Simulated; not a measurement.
Someone proposes this structure and relaxes it. SiCF4, start arrangement: two intended bridges, folded.

```xyz
6

Si    -0.1861    -0.2439    -0.9497
C     -0.1861    -0.2439     1.0663
F     -0.1861    -0.2439    -2.6297
F     -0.1861    -0.2439     2.3963
F      1.3226    -0.2439     0.0583
F     -0.5783     1.2195     0.0583
```
Charge 0, spin multiplicity 1.

### Question
Where does a relaxation with PBE-D3(BJ)/def2-TZVP, restricted take it?

### Answer
After 32 energy evaluations the energy has fallen by 89.6 kcal/mol and it ends as a complex of F2Si + CF2 (closest contact F5···F6 3.3 Å). Against the start: No longer counted as bonds: Si1–C2 (2.02 → 4.17 Å), Si1–F5 (1.81 → 3.28 Å). Newly counted as bonds: C2–F5 (1.81 → 1.33 Å). The end point (C1): very flat minimum (lowest mode 14 cm⁻¹; its symmetry is not resolved).

Final geometry:
```xyz
6

Si    -0.7172    -0.1816    -1.9086
C      0.6988    -0.5165     1.9967
F      0.5368     0.8455    -1.8003
F      0.6446     0.7154     1.5516
F      0.5372    -1.2697     0.9154
F     -1.7003     0.4068    -0.7550
```

Another start of this set ends 33.1 kcal/mol lower at this level (F[C][Si](F)(F)F; Cs). Distances between the pieces and their soft modes are only loosely converged. Bonds are judged by distance (1.2 times the sum of covalent radii, 1.32 for bridging hydrogen, 1.5 where pieces are held stiffly; atoms across a flat four-ring of two O, N, S or halogen bridges, and doubly bridged s-block atoms, are not joined).
